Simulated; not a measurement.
Results of a calculation; reference values are marked as such.
All-electron atom: Tm4+ in [Xe] 4f11. Level of theory: Dirac Kohn-Sham, PBE, spin-unpolarised, spherical densities, point nucleus; open shells fill j = l - 1/2 first (a radial shooting solver on a logarithmic mesh with Libxc functionals).

Radial electron density D(r) = 4 pi r^2 rho(r):

r (bohr)  D(r) (e/bohr)
0.003508          35.70
0.004679          49.95
0.006241          66.28
0.008324          82.11
0.0111            93.26
0.01481           95.80
0.01975           90.17
0.02634           84.84
0.03513           92.17
0.04686           112.5
0.0625            124.1
0.08269           110.2
0.1103            94.78
0.1471            106.6
0.1962            106.2
0.2617            67.83
0.349             52.83
0.4655            62.28
0.6209            45.78
0.8281            23.36
1.104             14.12
1.461             7.930
1.949             2.476
2.6              0.3551
3.467           0.01878
4.625         0.0002673

D(r) has 4 maxima, at r = 0.0138, 0.0615, 0.171, 0.462 bohr, and minima at 0.0268, 0.112, 0.330 bohr, inside which lie 2.02, 11.17, 29.66 electrons.

Timing: the run behind this took 0.22 s of wall time on one thread (processor not recorded).
